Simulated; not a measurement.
Values are calculated unless marked as measured or tabulated.
Hf LII, configuration [Ar] 3d3. Level of theory: scalar-relativistic Kohn-Sham, SCAN, spin-unpolarised, spherical densities, finite nucleus; meta-GGA in the generalised Kohn-Sham scheme; Fermi nuclear charge, rms radius 5.347 fm (a radial shooting solver on a logarithmic mesh with Libxc functionals).

Unscreened Slater integrals over Kohn-Sham orbitals (eV).

| integral | value |
|---|---|
| F0(3d,3d) | 142.07 |
| F2(3d,3d) | 73.460 |
| F4(3d,3d) | 47.527 |
| F0(3d,3p) | 131.62 |
| F2(3d,3p) | 63.217 |
| G1(3d,3p) | 67.020 |
| G3(3d,3p) | 45.018 |
| F0(3d,3s) | 130.49 |
| G2(3d,3s) | 51.773 |
| F0(3d,2p) | 179.81 |
| F2(3d,2p) | 54.598 |
| G1(3d,2p) | 51.327 |
| G3(3d,2p) | 29.579 |
| F0(3p,3p) | 125.60 |
| F2(3p,3p) | 62.920 |
| F0(3p,3s) | 124.46 |
| G1(3p,3s) | 80.904 |
| F0(3p,2p) | 166.51 |
| F2(3p,2p) | 42.259 |
| G0(3p,2p) | 16.906 |
| G2(3p,2p) | 18.641 |
| F0(3s,3s) | 123.66 |
| F0(3s,2p) | 161.94 |
| G1(3s,2p) | 16.676 |
| F0(2p,2p) | 348.50 |
| F2(2p,2p) | 164.86 |

Derived for the open shells (J is the average intra-shell exchange parameter used in DFT+U). 3d: Racah B = F2/49 - 5 F4/441 = 0.9603 eV, C = 35 F4/441 = 3.772 eV, C/B = 3.93, F4/F2 = 0.647, J = (F2 + F4)/14 = 8.642 eV.

Cost: the run behind this took 0.09 s (wall time) on one thread (processor not recorded).
